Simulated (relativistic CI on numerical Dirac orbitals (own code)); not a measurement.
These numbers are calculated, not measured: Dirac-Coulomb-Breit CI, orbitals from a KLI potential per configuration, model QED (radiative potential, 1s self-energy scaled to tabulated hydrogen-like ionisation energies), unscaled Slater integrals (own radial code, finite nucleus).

The strongest absorption lines from the ground level of an ion, among the configurations computed and to levels below about 3190 eV (vacuum wavelength in Å, gf): 6.7167 (0.12), 8.9994 (0.73), 9.1769 (0.011), 9.8142 (0.62), 10.673 (0.57), 26.219 (3.5), 32.459 (0.47), 37.802 (0.0015).

Q: Which ion is it?
A. Md LVI
B. Md LVIII
C. Sg LXI
D. Cm LI

A: A. Md LVI has 46 electrons and the ground level 4s2.4p6.4d10 1S_0; the strongest line goes to 4s2.4p6.4d9.4f 1P°_1. The pattern of lines fixes the number of electrons, and along that sequence the line energies rise steadily with the charge (about as its square where n changes within one kind of shell, about linearly where n is kept but much faster in heavy ions where fine structure, which grows about as Z⁴, sets the gap, and irregularly where shells cross), which fixes Z. Configurations outside the model, such as inner-shell arrays, can give stronger lines. At this charge energies of transitions that change n are usually good to better than 1 %, and those within a shell (Δn = 0) to a few per cent.

LS names give the leading component of a level, which can be under half, so a name can repeat, a term be missing and a line seem to break the LS rules.

The run behind this took 2 s (wall time) on one thread of Arm Neoverse V2. The host was shared with other jobs.
